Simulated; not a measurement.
Two members of one family (Same ligands, another metal), computed with an electronic-structure code in the gas phase; def2 core potentials for Hf, Zr, no spin–orbit coupling. The two geometries come from different levels. A negative affinity means that the extra electron isn't bound at that geometry and level; within about 0.2 eV of zero the sign isn't settled. Binding counts from free atoms in the multiplicity of their measured ground term, without zero-point energy. Sets without diffuse functions give affinities that are too small. Names give formal oxidation states. A dash marks a value that wasn't run or was left out as unsound. The structures are stationary points that may keep the symmetry of their start. Remarks come from the PBE and PBE0 runs and from stability tests at other levels; not every state was tested. A HOMO above zero means that the electron is unbound at that level and held by the basis, or that self-interaction error raises the level; the energy of removing that electron tells which. HOMO above LUMO (over both spins in singlets and doublets, within one spin in higher multiplets; at PBE or PBE0), or a gap under 0.15 eV within one spin, warns that the state may not be the lowest or that an electron is smeared out.

First: HfCp2(OH)2 (singlet, charge 0, PBE-D4/def2-SVP geometry).

Cartesian coordinates in Å:
```
Hf 0.034 -0.522 0.044
C 1.061 1.426 -1.263
C 1.265 0.265 -2.061
C 2.173 -0.592 -1.369
C 2.536 0.045 -0.148
C 1.839 1.286 -0.071
H 0.425 2.281 -1.521
H 0.784 0.044 -3.021
H 2.508 -1.578 -1.713
H 3.219 -0.350 0.613
H 1.906 2.011 0.750
C -2.085 -0.633 1.484
C -2.522 -0.274 0.178
C -1.999 1.017 -0.127
C -1.257 1.467 1.010
C -1.305 0.446 1.998
H -2.284 -1.580 1.999
H -3.141 -0.884 -0.492
H -2.159 1.572 -1.060
H -0.745 2.433 1.103
H -0.806 0.464 2.975
O -0.478 -1.952 -1.262
H -1.203 -2.572 -1.074
O 0.715 -1.638 1.561
H 1.518 -2.180 1.469
```

| level | HOMO (eV) | LUMO (eV) | gap (eV) | vertical IE (eV) | vertical EA (eV) | vertical triplet (eV) | binding per atom (eV) |
| --- | --- | --- | --- | --- | --- | --- | --- |
| PBE-D4/def2-SVP | -5.52 | -1.03 | 4.49 | 7.84 | -1.19 | 4.37 | 5.14 |
| PBE-D4/def2-TZVP | -5.52 | -1.08 | 4.44 | – | – | – | 5.08 |
| r2SCAN-D4/def2-TZVP | -5.71 | -0.89 | 4.82 | – | – | – | 4.96 |
| PBE0-D4/def2-SVP | -6.60 | -0.16 | 6.44 | 8.19 | -1.32 | 4.84 | 5.04 |
| PBE0-D4/def2-TZVP | -6.54 | -0.18 | 6.37 | – | – | – | 4.98 |

Metal–donor distances: 10 × C 2.56 to 2.57 Å, 2 × O 2.00 Å. Remarks: HOMO above zero (-1 doublet).

Second: ZrCp2(OH)2 (singlet, charge 0, r2SCAN-D4/def2-SVP geometry).

```xyz
25

Zr   -0.115    0.152   -0.485
C    -0.323    0.962    1.928
C    -1.330    1.641    1.202
C    -0.694    2.524    0.287
C     0.707    2.396    0.457
C     0.943    1.419    1.458
H    -0.485    0.222    2.712
H    -2.406    1.488    1.292
H    -1.204    3.162   -0.436
H     1.477    2.932   -0.099
H     1.921    1.094    1.818
C     0.436   -2.157   -1.444
C    -0.752   -2.329   -0.691
C    -0.446   -2.095    0.675
C     0.946   -1.805    0.767
C     1.487   -1.838   -0.542
H     0.531   -2.225   -2.528
H    -1.738   -2.573   -1.086
H    -1.150   -2.150    1.508
H     1.498   -1.598    1.684
H     2.519   -1.621   -0.820
O    -1.902    0.349   -1.354
H    -2.197   -0.242   -2.057
O     1.113    0.692   -1.964
H     1.163    1.600   -2.283
```

Task: Estimate how these quantities change from the first to the second (second minus first).

Result: 
```csv
level,Δ HOMO (eV),Δ LUMO (eV),Δ gap (eV),Δ vertical IE (eV),Δ vertical EA (eV),Δ vertical triplet (eV),Δ binding per atom (eV)
PBE-D4/def2-SVP,-0.01,-0.12,-0.11,0.02,0.11,-0.08,–
PBE-D4/def2-TZVP,-0.05,-0.19,-0.14,–,–,–,–
r2SCAN-D4/def2-TZVP,-0.05,-0.20,-0.16,–,–,–,–
PBE0-D4/def2-SVP,-0.01,-0.13,-0.11,0.02,0.13,-0.12,0.01
PBE0-D4/def2-TZVP,-0.05,-0.19,-0.14,–,–,–,0.00
```

Metal–donor distances: 10 × C 2.55 to 2.57 Å, 2 × O 2.00 Å. Remarks: HOMO above zero (-1 doublet), gap within one spin near zero at PBE or PBE0 (triplet).

Wall-clock times with 25 atoms in the input: PBE-D4/def2-SVP single point (8 runs), 2.1 to 24 s each; PBE-D4/def2-TZVP single point (2 runs), 3.8 to 17 s each; PBE-D4/def2-SVP relaxation, 17 s; r2SCAN-D4/def2-TZVP single point (2 runs), 7 to 28 s each; PBE0-D4/def2-TZVP single point (2 runs), 8.5 to 31 s each; PBE0-D4/def2-SVP single point (8 runs), 3.5 s to 1.8 min each; r2SCAN-D4/def2-SVP relaxation, 72 s. They ran on 4 threads of AMD EPYC 9R45 or Arm Neoverse V1. Launch command: `dft run in.yaml --threads 4 --pin off --events-out ev --progress --plain --max-ram 6963MiB`. Each time covers all that its run computed. The hosts were shared, so the times are rough. The program was a development build.
